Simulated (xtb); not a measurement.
xtb input (GFN2-xTB):

```bash
xtb mol.xyz --gfn 2 --sp --chrg -1 --uhf 0
```
mol.xyz:
```
2

Pd    -0.00000000    -0.00000000    -0.03278078
H      0.00000000     0.00000000     1.50791597
```

Output:

```
           -------------------------------------------------
          |                Calculation Setup                |
           -------------------------------------------------

           -------------------------------------------------
          |                 G F N 2 - x T B                 |
           -------------------------------------------------

        Reference                      10.1021/acs.jctc.8b01176
      * Hamiltonian:
        H0-scaling (s, p, d)           1.850000    2.230000    2.230000
        zeta-weighting                 0.500000
      * Dispersion:
        s8                             2.700000
        a1                             0.520000
        a2                             5.000000
        s9                             5.000000
      * Repulsion:
        kExp                           1.500000    1.000000
        rExp                           1.000000
      * Coulomb:
        alpha                          2.000000
        third order                    shell-resolved
        anisotropic                    true
        a3                             3.000000
        a5                             4.000000
        cn-shift                       1.200000
        cn-exp                         4.000000
        max-rad                        5.000000

          ...................................................
          :                      SETUP                      :
          :.................................................:
          :  # basis functions                  11          :
          :  # atomic orbitals                  10          :
          :  # shells                            4          :
          :  # electrons                        12          :
          :  max. iterations                   250          :
          :  Hamiltonian                  GFN2-xTB          :
          :  restarted?                      false          :
          :  GBSA solvation                  false          :
          :  PC potential                    false          :
          :  electronic temp.          300.0000000     K    :
          :  accuracy                    1.0000000          :
          :  -> integral cutoff          0.2500000E+02      :
          :  -> integral neglect         0.1000000E-07      :
          :  -> SCF convergence          0.1000000E-05 Eh   :
          :  -> wf. convergence          0.1000000E-03 e    :
          :  Broyden damping             0.4000000          :
          :  net charge                         -1          :
          :  unpaired electrons                  0          :
          ...................................................

 iter      E             dE          RMSdq      gap      omega  full diag
   1     -5.1814614 -0.518146E+01  0.173E+01    4.18       0.0  T
   2     -5.1892615 -0.780008E-02  0.119E+01    4.46       1.0  T
   3     -5.1915595 -0.229794E-02  0.602E+00    5.26       1.0  T
   4     -5.1917237 -0.164181E-03  0.135E+00    5.20       1.0  T
   5     -5.1919918 -0.268198E-03  0.738E-01    5.25       1.0  T
   6     -5.1919928 -0.973676E-06  0.108E-01    5.23       1.0  T
   7     -5.1919929 -0.568561E-07  0.230E-02    5.23       3.1  T
   8     -5.1919929 -0.458869E-09  0.568E-03    5.23      12.4  T
   9     -5.1919929 -0.719353E-10  0.481E-04    5.23     146.9  T
  10     -5.1919929 -0.431655E-12  0.359E-05    5.23    1969.7  T

   *** convergence criteria satisfied after 10 iterations ***

         #    Occupation            Energy/Eh            Energy/eV
      -------------------------------------------------------------
         1        2.0000           -0.1871909              -5.0937
         2        2.0000           -0.1508694              -4.1054
         3        2.0000           -0.1508694              -4.1054
         4        2.0000           -0.1479702              -4.0265
         5        2.0000           -0.1479702              -4.0265
         6        2.0000           -0.1273229              -3.4646 (HOMO)
         7                          0.0650400               1.7698 (LUMO)
         8                          0.1873606               5.0983
         9                          0.1873606               5.0983
        10                          0.9810573              26.6959
      -------------------------------------------------------------
                  HL-Gap            0.1923629 Eh            5.2345 eV
             Fermi-level           -0.0311415 Eh           -0.8474 eV

 SCC (total)                   0 d,  0 h,  0 min,  0.002 sec
 SCC setup                      ...        0 min,  0.000 sec (  4.312%)
 Dispersion                     ...        0 min,  0.000 sec (  0.952%)
 classical contributions        ...        0 min,  0.000 sec (  0.757%)
 integral evaluation            ...        0 min,  0.000 sec ( 12.473%)
 iterations                     ...        0 min,  0.001 sec ( 68.642%)
 molecular gradient             ...        0 min,  0.000 sec (  6.887%)
 printout                       ...        0 min,  0.000 sec (  5.407%)

         :::::::::::::::::::::::::::::::::::::::::::::::::::::
         ::                     SUMMARY                     ::
         :::::::::::::::::::::::::::::::::::::::::::::::::::::
         :: total energy              -5.187192995768 Eh    ::
         :: gradient norm              0.036328572854 Eh/a0 ::
         :: HOMO-LUMO gap              5.234460623691 eV    ::
         ::.................................................::
         :: SCC energy                -5.191992880828 Eh    ::
         :: -> isotropic ES            0.168371487393 Eh    ::
         :: -> anisotropic ES          0.006415581866 Eh    ::
         :: -> anisotropic XC         -0.009266678297 Eh    ::
         :: -> dispersion             -0.000481965516 Eh    ::
         :: repulsion energy           0.004799885060 Eh    ::
         :: add. restraining           0.000000000000 Eh    ::
         :: total charge              -1.000000000000 e     ::
         :::::::::::::::::::::::::::::::::::::::::::::::::::::

           -------------------------------------------------
          |                Property Printout                |
           -------------------------------------------------

    * Orbital Energies and Occupations

         #    Occupation            Energy/Eh            Energy/eV
      -------------------------------------------------------------
         1        2.0000           -0.1871909              -5.0937
         2        2.0000           -0.1508694              -4.1054
         3        2.0000           -0.1508694              -4.1054
         4        2.0000           -0.1479702              -4.0265
         5        2.0000           -0.1479702              -4.0265
         6        2.0000           -0.1273229              -3.4646 (HOMO)
         7                          0.0650400               1.7698 (LUMO)
         8                          0.1873606               5.0983
         9                          0.1873606               5.0983
        10                          0.9810573              26.6959
      -------------------------------------------------------------
                  HL-Gap            0.1923629 Eh            5.2345 eV
             Fermi-level           -0.0311415 Eh           -0.8474 eV

     #   Z          covCN         q      C6AA      α(0)
     1  46 Pd       0.949    -0.862   419.324    45.603
     2   1 H        0.949    -0.138     7.069     4.156

 Mol. C6AA /au·bohr⁶  :        531.609207
 Mol. C8AA /au·bohr⁸  :      42007.017336
 Mol. α(0) /au        :         49.759705

Wiberg/Mayer (AO) data.
largest (>0.10) Wiberg bond orders for each atom

 ---------------------------------------------------------------------------
Note: The following floating-point exceptions are signalling: IEEE_DENORMAL
normal termination of xtb
     #   Z sym  total        # sym  WBO       # sym  WBO       # sym  WBO
 ---------------------------------------------------------------------------
     1  46 Pd   0.981 --     2 H    0.981
     2   1 H    0.981 --     1 Pd   0.981
 ---------------------------------------------------------------------------

Topologies differ in total number of bonds
Writing topology from bond orders to xtbtopo.mol

molecular dipole:
                 x           y           z       tot (Debye)
 q only:        0.000       0.000      -0.339
   full:        0.000      -0.000      -1.829       4.648
molecular quadrupole (traceless):
                xx          xy          yy          xz          yz          zz
 q only:        0.560       0.000       0.560       0.000       0.000      -1.120
  q+dip:        0.147       0.000       0.147       0.000      -0.000      -0.294
   full:        1.029      -0.000       1.029      -0.000      -0.000      -2.058

           -------------------------------------------------
          | TOTAL ENERGY               -5.187192995768 Eh   |
          | GRADIENT NORM               0.036328572854 Eh/α |
          | HOMO-LUMO GAP               5.234460623691 eV   |
           -------------------------------------------------

------------------------------------------------------------------------
------------------------------------------------------------------------
 total:
 SCF:
```

This state (charge -1, singlet) is run at the relaxed geometry of the species with charge 0 and multiplicity 2.
